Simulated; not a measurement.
Problem. Pa LV, 37 electrons, occupied as [Kr] 4d1. Method: scalar-relativistic Kohn-Sham, PBE, spin-unpolarised, spherical densities, point nucleus; computed with a radial shooting solver on a logarithmic mesh with Libxc functionals. Some entries of the table are withheld. Estimate them.

orbital  occ.  eigenvalue (eV)  <r> (bohr)
1s          2        -116001.6     0.01386
2s          2        -23987.97     0.05816
2p          6              (1)     0.05406
3s          2        -8120.666      0.1483
3p          6              (2)         (3)
3d         10        -6301.594         (4)
4s          2              (5)      0.2972
4p          6        -3460.184      0.3105
4d          1        -3128.312      0.3074

Solution. 
(1) 2p eigenvalue (eV): -20481.19
(2) 3p eigenvalue (eV): -7136.589
(3) 3p <r> (bohr): 0.1516
(4) 3d <r> (bohr): 0.1372
(5) 4s eigenvalue (eV): -3823.440

Run time: the calculation behind this took 0.11 s of wall time on one thread (processor not recorded).
